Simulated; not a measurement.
Reactions of CH6BNTe, SMILES `BNC[TeH]`.

Calculated with an electronic-structure code (gas phase, PBE0-D4/def2-TZVP geometries, no zero-point term in ΔE). CCSD(T)/CBS is the MP2 limit (def2-TZVPP, def2-QZVPP) plus CCSD(T) − MP2 in def2-TZVPP, frozen cores. This one scheme is used for every species. Functionals use def2-TZVPP. Elements past krypton have def2 core potentials. For Te outer-core shells are correlated without core-valence functions, which leaves a few kJ/mol of doubt a bond. Each species was taken in one conformer, which may not be the lowest.

| reaction | CCSD(T)/CBS(def2) (kJ/mol) |
| --- | --- |
| `BNC[TeH]` + `[OH][Al]([Cl])[Cl]` → `B[O][Al]([Cl])[Cl]` + `NC[TeH]` | 25 |
| `BNC[TeH]` + H–F → `FC[TeH]` + `BN` | 35 |
| `BNC[TeH]` + `BO` → `BOB` + `NC[TeH]` | 52 |
| `BNC[TeH]` + CH₄ → `BNCC` + H₂Te | 11 |
| `BNC[TeH]` + `N[SiH2]CO` → `BN[SiH2]CO` + `NC[TeH]` | 26 |
| `BNC[TeH]` + `NC(F)S` → `BNC(F)S` + `NC[TeH]` | ? |
| `BNC[TeH]` → `CB(N)[TeH]` | ? |
| `BNC[TeH]` + `CC=N` → `C/C=N\C[TeH]` + `BN` | ? |
| `BNC[TeH]` + `C1[O][AlH][SiH2]1` → `[TeH]C1[O][AlH][SiH2]1` + `BNC` | -13 |
| `BNC[TeH]` + `FC(F)F` → `FC(F)(F)[TeH]` + `BNC` | 33 |

Question: Fill in the missing values. (Estimate.)

Answer: The calculation gave: `BNC[TeH]` + `NC(F)S` → `BNC(F)S` + `NC[TeH]`: +21.9 kJ/mol; `BNC[TeH]` → `CB(N)[TeH]`: -157.7 kJ/mol; `BNC[TeH]` + `CC=N` → `C/C=N\C[TeH]` + `BN`: -7.4 kJ/mol.

Largest T1 diagnostic: 0.016, for `C1[O][AlH][SiH2]1`.

Wall times of runs on species here (2 to 13 atoms): PBE0-D4/def2-TZVPP single point (24 runs), 0.15 to 21 s each; CCSD(T)/def2-QZVPP single point (7 runs), 0.75 to 71 s each; PBE0-D4/def2-TZVP relaxation (24 runs), 0.76 s to 2.8 min each; CCSD(T)/def2-TZVPP single point (24 runs), 0.25 s to 15 min each. They ran on 2 to 4 threads of various AMD EPYC, Arm Neoverse and Intel Xeon processors (where recorded). Some hosts were shared, and the program was a development build.
